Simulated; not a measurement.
Values are calculated unless marked as measured or tabulated.
In3+, configuration [Kr] 4d10.

Level of theory: scalar-relativistic Kohn-Sham, PBE, spin-unpolarised, spherical densities, point nucleus (a radial shooting solver on a logarithmic mesh with Libxc functionals).

Energy parts (hartree):
total: -5879.69129
kinetic: 6128.58219
electron-nucleus: -14166.85162
Hartree: 2317.35494
exchange-correlation: -158.77680

Orbitals (lengths in bohr, moments of r in powers of bohr; r(90%) holds 90 % of the orbital's charge):
orbital  occ.  eigenvalue (hartree)     <r^2>  r(90%)      <r>
1s          2             -1021.057  0.001194  0.0534  0.02971
2s          2             -153.8063   0.01947   0.199   0.1285
2p          6             -138.1590   0.01536   0.183   0.1122
3s          2             -30.06919    0.1389   0.513   0.3486
3p          6             -24.94512    0.1399   0.522   0.3471
3d         10             -16.99107    0.1250   0.512   0.3243
4s          2              -5.48629    0.8137    1.23   0.8479
4p          6              -3.95967    0.9686    1.36   0.9205
4d         10              -1.75983     1.567    1.79    1.150

The highest occupied level is 4d at -47.887 eV. Summed over all electrons, <r^2> = 25.61 bohr^2, which gives a Langevin (diamagnetic) susceptibility term of -20.3 x 10^-6 cm^3/mol. The density falls to 0.001 e/bohr^3 at r = 2.98 bohr.

Cost: the run behind this took 0.1 s on one thread (processor not recorded).
